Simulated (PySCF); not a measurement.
Record of a relaxation.

Species: C₃H₃CuN₂S (singlet state).
Bonds: Cu1–N2, Cu1–N8, N2–C3, C3–C4, N8–C9, C9–S10. Hydrogens: H5, H6, H7 on C4.

Method: PBE0-D3(BJ)/def2-SVP geometry optimisation, gas phase in PySCF 2.14.0; density fitting, grid level 1; the optimiser is geomeTRIC in internal coordinates, started from a GFN2-xTB structure with every atom displaced at random (about 0.03 Å). 8 of its 10 geometries are shown. The frame can shift and turn from step to step; on so coarse a grid that alone can change the energy by a few meV, and forces under 0.02 eV/Å are noise.

Step 0: E = -61584.3099 eV, largest atomic force 10.122 eV/Å
```
atom  x, y, z in Å  |  force x, y, z in eV/Å
Cu1     0.055   -0.080   -1.367   -0.073   0.157  -1.549
N2     -0.029   -0.021    0.351   -0.208  -0.139  -0.930
C3     -0.068   -0.008    1.485    1.065   0.132   3.039
C4      0.098    0.011    2.924   -7.718  -1.320  -1.502
H5      0.986    0.239    3.267    5.374   1.287   1.718
H6     -0.290   -0.968    3.300    0.588   0.370  -0.042
H7     -0.688    0.734    3.303    0.911  -0.394  -0.118
N8      0.050    0.017   -3.149    0.320  -0.026  10.117
C9      0.004    0.013   -4.258   -0.143  -0.102  -9.989
S10     0.008   -0.014   -5.852   -0.116   0.035  -0.745
```

Step 1: E = -61585.2524 eV, largest atomic force 1.458 eV/Å
```
atom  x, y, z in Å  |  force x, y, z in eV/Å
Cu1     0.053   -0.055   -1.402   -0.063   0.137  -0.740
N2     -0.010   -0.016    0.385   -0.119  -0.090   0.868
C3     -0.047   -0.009    1.541    0.402   0.058  -0.068
C4      0.025    0.002    2.986   -0.779  -0.078  -0.074
H5      1.036    0.245    3.325    0.158   0.005   0.037
H6     -0.297   -0.979    3.369    0.206  -0.049   0.023
H7     -0.698    0.733    3.384    0.165   0.088  -0.019
N8      0.057    0.018   -3.208    0.011  -0.054   1.162
C9      0.017    0.004   -4.383    0.052  -0.038  -1.457
S10    -0.011   -0.019   -5.992   -0.032   0.020   0.267
```

Step 3: E = -61585.3005 eV, largest atomic force 0.188 eV/Å
```
atom  x, y, z in Å  |  force x, y, z in eV/Å
Cu1     0.047   -0.014   -1.429   -0.014   0.059  -0.120
N2      0.023   -0.007    0.406   -0.025  -0.037   0.119
C3      0.000   -0.009    1.561    0.041   0.008  -0.028
C4      0.000   -0.008    3.006    0.090   0.017   0.014
H5      1.011    0.230    3.372   -0.052  -0.009  -0.005
H6     -0.291   -0.999    3.384   -0.023  -0.005  -0.003
H7     -0.704    0.747    3.386   -0.021  -0.002  -0.004
N8      0.051    0.024   -3.235   -0.009  -0.050  -0.137
C9      0.016   -0.005   -4.423    0.011   0.022   0.187
S10    -0.028   -0.036   -6.023    0.001  -0.003  -0.022
```

Step 4: E = -61585.3019 eV, largest atomic force 0.148 eV/Å
```
atom  x, y, z in Å  |  force x, y, z in eV/Å
Cu1     0.043   -0.001   -1.434   -0.001   0.034  -0.009
N2      0.030   -0.003    0.408   -0.013  -0.020  -0.001
C3      0.013   -0.007    1.563    0.016   0.006   0.000
C4      0.002   -0.010    3.009    0.064   0.009   0.017
H5      1.008    0.227    3.388   -0.034  -0.006  -0.012
H6     -0.294   -1.002    3.380   -0.017   0.002  -0.001
H7     -0.707    0.744    3.380   -0.014  -0.006   0.000
N8      0.046    0.025   -3.239   -0.009  -0.038  -0.116
C9      0.013   -0.007   -4.426    0.005   0.022   0.146
S10    -0.029   -0.043   -6.026    0.002  -0.003  -0.025
```

Step 5: E = -61585.3023 eV, largest atomic force 0.040 eV/Å
```
atom  x, y, z in Å  |  force x, y, z in eV/Å
Cu1     0.039    0.007   -1.435    0.005   0.018   0.029
N2      0.033    0.000    0.409   -0.006  -0.008  -0.030
C3      0.020   -0.006    1.564    0.005   0.004   0.005
C4      0.005   -0.011    3.010    0.011   0.001   0.005
H5      1.007    0.225    3.395   -0.007  -0.001  -0.005
H6     -0.296   -1.003    3.377   -0.003   0.001   0.000
H7     -0.708    0.741    3.379   -0.002  -0.002   0.001
N8      0.041    0.025   -3.240   -0.010  -0.026  -0.029
C9      0.011   -0.008   -4.426    0.006   0.016   0.031
S10    -0.027   -0.047   -6.027    0.001  -0.002  -0.007
```

Step 6: E = -61585.3024 eV, largest atomic force 0.027 eV/Å
```
atom  x, y, z in Å  |  force x, y, z in eV/Å
Cu1     0.036    0.011   -1.435    0.006   0.011   0.024
N2      0.031    0.002    0.409   -0.004  -0.003  -0.022
C3      0.021   -0.005    1.564    0.002   0.002   0.003
C4      0.006   -0.012    3.009   -0.009  -0.002  -0.001
H5      1.008    0.224    3.395    0.005   0.001   0.001
H6     -0.295   -1.004    3.375    0.002   0.000   0.000
H7     -0.707    0.739    3.379    0.002   0.001   0.000
N8      0.037    0.024   -3.240   -0.011  -0.020   0.009
C9      0.011   -0.008   -4.426    0.007   0.011  -0.015
S10    -0.023   -0.048   -6.027    0.000  -0.001   0.002
```

Step 8: E = -61585.3026 eV, largest atomic force 0.044 eV/Å
```
atom  x, y, z in Å  |  force x, y, z in eV/Å
Cu1     0.023    0.015   -1.433    0.005  -0.005  -0.012
N2      0.021    0.005    0.408    0.000   0.008   0.012
C3      0.017   -0.002    1.563   -0.003  -0.004  -0.002
C4      0.010   -0.012    3.009   -0.016  -0.003  -0.006
H5      1.014    0.223    3.390    0.011   0.002   0.005
H6     -0.289   -1.006    3.374    0.004  -0.001   0.000
H7     -0.702    0.737    3.384    0.003   0.002   0.000
N8      0.026    0.015   -3.239   -0.010  -0.005   0.037
C9      0.011   -0.010   -4.425    0.008   0.004  -0.043
S10    -0.007   -0.042   -6.026   -0.002   0.001   0.008
```

Step 9: E = -61585.3027 eV, largest atomic force 0.022 eV/Å
```
atom  x, y, z in Å  |  force x, y, z in eV/Å
Cu1     0.016    0.013   -1.433    0.003  -0.008  -0.020
N2      0.014    0.005    0.408    0.002   0.009   0.018
C3      0.014   -0.002    1.563   -0.003  -0.005  -0.002
C4      0.012   -0.012    3.009   -0.003   0.000  -0.002
H5      1.018    0.224    3.386    0.003   0.001   0.002
H6     -0.285   -1.005    3.375    0.001   0.000   0.000
H7     -0.698    0.737    3.387    0.001   0.001   0.000
N8      0.020    0.009   -3.238   -0.007  -0.001   0.013
C9      0.011   -0.010   -4.425    0.005   0.003  -0.012
S10     0.001   -0.035   -6.026   -0.001   0.001   0.003
```

**Question.** Summarise the path.

**Answer.** The energy falls by 95.79 kJ/mol from step 0 to step 9; nine tenths of that is first reached at step 1. It falls at every step. The largest force goes from 10.122 to 0.022 eV/Å. Among the bonds C4–H5 changes most, from 0.979 to 1.100 Å; the atoms move by 0.121 Å rms after alignment.

**Question.** Follow the three bonds and two angles with the largest change from start to end.

**Answer.** 
| step | E above end (kJ/mol) | largest force (eV/Å) | C4–H5 (Å) | Cu1–N2 (Å) | N8–C9 (Å) | N2–C3–C4 (°) | H6–C4–H7 (°) |
| --- | --- | --- | --- | --- | --- | --- | --- |
| 0 | 95.79 | 10.122 | 0.979 | 1.722 | 1.110 | 171.5 | 101.9 |
| 1 | 4.85 | 1.458 | 1.094 | 1.788 | 1.176 | 175.3 | 105.9 |
| 2 | 0.96 | 0.476 | 1.100 | 1.816 | 1.186 | 177.3 | 108.4 |
| 3 | 0.21 | 0.188 | 1.102 | 1.835 | 1.189 | 178.9 | 109.3 |
| 4 | 0.07 | 0.148 | 1.101 | 1.842 | 1.188 | 179.6 | 109.3 |
| 5 | 0.04 | 0.040 | 1.100 | 1.844 | 1.187 | 179.9 | 109.1 |
| 6 | 0.03 | 0.027 | 1.100 | 1.844 | 1.187 | 179.9 | 109.0 |
| 7 | 0.02 | 0.050 | 1.099 | 1.843 | 1.187 | 179.9 | 109.0 |
| 8 | 0.01 | 0.044 | 1.099 | 1.841 | 1.187 | 179.9 | 109.0 |
| 9 | 0.00 | 0.022 | 1.100 | 1.841 | 1.187 | 179.9 | 109.1 |

What follows is the cost of the whole optimisation. Hardware: one thread, Intel Xeon 6975P-C (x86_64), shared host with 192 logical CPUs at a one-minute load of 85. Cost: 65 s wall, 0.51 GiB resident at most.
